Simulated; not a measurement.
Reactions of H9NOSi3 (`[SiH3]N[SiH2]O[SiH3]`).

Program: an electronic-structure code. Geometries: PBE0-D4/def2-TZVP. ΔE: electronic, gas phase. CCSD(T)/CBS adds triple-zeta CCSD(T) − MP2 to the extrapolated MP2 energy (def2 sets, frozen cores). This one scheme is used for every species. DFT in def2-TZVPP. For Br, Ge outer-core shells are correlated without core-valence functions, which leaves a few kJ/mol of doubt a bond. Scalar relativity is left out up to krypton. One conformer a species, not always the lowest.

```json
{"reaction": "`[SiH3]N[SiH2]O[SiH3]` + NH₃ → `N[SiH2]O[SiH3]` + `N[SiH3]`", "CCSD(T)/CBS(def2) (kJ/mol)": "15"}
{"reaction": "`[SiH3]N[SiH2]O[SiH3]` → `N[SiH]([SiH3])O[SiH3]`", "CCSD(T)/CBS(def2) (kJ/mol)": "63"}
{"reaction": "`[SiH3]N[SiH2]O[SiH3]` + `C#N` → `N#C[SiH2]N[SiH3]` + `O[SiH3]`", "CCSD(T)/CBS(def2) (kJ/mol)": "?"}
{"reaction": "`[SiH3]N[SiH2]O[SiH3]` → `N[SiH2]O[SiH3]` + `[SiH2]`", "CCSD(T)/CBS(def2) (kJ/mol)": "292"}
{"reaction": "`[SiH3]N[SiH2]O[SiH3]` + `[OH][GeH2][SH]` → `[SiH3]N[SiH2]S` + `[OH][GeH2][O][SiH3]`", "CCSD(T)/CBS(def2) (kJ/mol)": "57"}
{"reaction": "`[SiH3]N[SiH2]O[SiH3]` → `N[SiH3]` + `[SiH]O[SiH3]`", "CCSD(T)/CBS(def2) (kJ/mol)": "275"}
{"reaction": "`[SiH3]N[SiH2]O[SiH3]` + H₂ → `[SiH3]O[SiH3]` + `N[SiH3]`", "CCSD(T)/CBS(def2) (kJ/mol)": "?"}
{"reaction": "`[SiH3]N[SiH2]O[SiH3]` + `O=C[SiH2]Br` → `O=C[SiH2]O[SiH3]` + `[SiH3]N[SiH2]Br`", "CCSD(T)/CBS(def2) (kJ/mol)": "0"}
{"reaction": "`[SiH3]N[SiH2]O[SiH3]` + `CBN[SiH3]` → `CBN([SiH3])[SiH3]` + `N[SiH2]O[SiH3]`", "CCSD(T)/CBS(def2) (kJ/mol)": "?"}
{"reaction": "`[SiH3]N[SiH2]O[SiH3]` + HBr → `[SiH3]N[SiH2]Br` + `O[SiH3]`", "CCSD(T)/CBS(def2) (kJ/mol)": "20"}
```

(1) Fill in the missing values. (An estimate is asked.)

Largest T1 diagnostic: 0.014, for `[SiH]O[SiH3]`.

## Answers

(1) Computed: `[SiH3]N[SiH2]O[SiH3]` + `C#N` → `N#C[SiH2]N[SiH3]` + `O[SiH3]`: +81.7 kJ/mol; `[SiH3]N[SiH2]O[SiH3]` + H₂ → `[SiH3]O[SiH3]` + `N[SiH3]`: +62.9 kJ/mol; `[SiH3]N[SiH2]O[SiH3]` + `CBN[SiH3]` → `CBN([SiH3])[SiH3]` + `N[SiH2]O[SiH3]`: +17.4 kJ/mol.

Wall times of runs on species here (2 to 15 atoms): PBE0-D4/def2-TZVPP single point (21 runs), 0.05 to 9.5 s each on 2 to 4 threads, plus one NVIDIA H100 GPU for 3 of the runs; PBE0-D4/def2-TZVP vibrational analysis (16 runs), 0.15 s to 3.5 min each on 2 to 4 threads, plus one NVIDIA H100 GPU for one of the runs. They ran on various AMD EPYC, Arm Neoverse and Intel Xeon processors (where recorded). Some hosts and some GPUs were shared with other jobs. The program was a development build.
